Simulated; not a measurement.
Values are calculated unless marked as measured or tabulated.
Rn, configuration [Hg] 6p5 7p1 (not the ground configuration). Level of theory: Dirac Kohn-Sham, PBE, spin-unpolarised, spherical densities, finite nucleus; open shells fill j = l - 1/2 first; Fermi nuclear charge, rms radius 5.6915 fm (a radial shooting solver on a logarithmic mesh with Libxc functionals).

X-ray form factor f0, the Fourier transform of the density (f0(0) = 86):

sin(theta)/lambda (1/angstrom),f0 (electrons)
0.05,84.099
0.1,80.724
0.15,76.681
0.2,72.361
0.25,68.214
0.3,64.385
0.4,57.603
0.5,51.731
0.6,46.641
0.8,38.526
1,32.376
1.25,26.326
1.5,21.703
2,16.162

The run behind this took 0.15 s on one thread (processor not recorded).
